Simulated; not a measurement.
Results of a calculation; reference values are marked as such.
Species: the californium ion Cf80+. Configuration: [Ar].

Level of theory: Dirac Kohn-Sham, PBE, spin-unpolarised, spherical densities, point nucleus (a radial shooting solver on a logarithmic mesh with Libxc functionals).

Energy parts (eV):
| part | energy |
|---|---|
| total | -677423.97 |
| kinetic | 916954.88 |
| electron-nucleus | -1646646.96 |
| Hartree | 59566.79 |
| exchange-correlation | -7298.67 |

Orbitals (lengths in bohr, moments of r in powers of bohr; <r^-3> diverges for s and p1/2):
\begin{tabular}{lrrr}
orbital & occ. & eigenvalue (eV) & <r^-3> \\ \hline
1s1/2 & 2 & -142799.7 & - \\
2s1/2 & 2 & -33067.23 & - \\
2p1/2 & 2 & -32246.60 & - \\
2p3/2 & 4 & -26894.96 & 45420 \\
3s1/2 & 2 & -12971.79 & - \\
3p1/2 & 2 & -12664.13 & - \\
3p3/2 & 4 & -11230.89 & 13470 \\
\end{tabular}

The highest occupied level is 3p3/2 at -11230.9 eV. The density falls to 0.001 e/bohr^3 at r = 0.43 bohr. For comparison, the ionisation energy in NIST's Atomic Spectra Database is 11300 eV (theoretical). In exact Kohn-Sham theory the highest level is minus the ionisation energy, but local and semilocal functionals leave it too shallow, through self-interaction and a potential that decays too fast; potentials with the right tail come closer. Summed over all electrons, <r^2> = 0.1767 bohr^2, which gives a Langevin (diamagnetic) susceptibility term of -0.14 x 10^-6 cm^3/mol.

The run behind this took 0.05 s (wall time) on one thread (processor not recorded).
